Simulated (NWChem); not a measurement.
Species: C2HCl2 cation

```xyz
5

Cl     0.2599    -2.0800     0.0000
C     -0.2427    -0.6026     0.0000
C     -0.6789     0.6214     0.0000
Cl     0.3247     1.9804     0.0000
H     -1.7783     0.7561     0.0000
```
Atoms are numbered in this order, from 1.

Level: PBE0/def2-SVP (NWChem), optimised geometry, unscaled harmonic frequencies. 

Problem. List the harmonic frequencies with IR intensities, and the thermochemistry.

Solution. 
| frequency (cm⁻¹) | IR intensity (km/mol) |
|---|---|
| 86 | 2.3 |
| 264 | 6.6 |
| 494 | 1.5 |
| 729 | 26.5 |
| 738 | 4.3 |
| 940 | 90.7 |
| 1149 | 7.8 |
| 1880 | 101.1 |
| 3092 | 157.1 |

zero-point energy: 13.4 kcal/mol
thermal correction to the enthalpy at 298.15 K (with zero-point energy): 16.8 kcal/mol
heat capacity Cv: 13.2 cal/(mol K)
entropy at 298.15 K and 1 atm (symmetry number 1): 72.0 cal/(mol K)

Rigid rotor and harmonic oscillator; modes under 100 cm⁻¹ make the entropy uncertain.
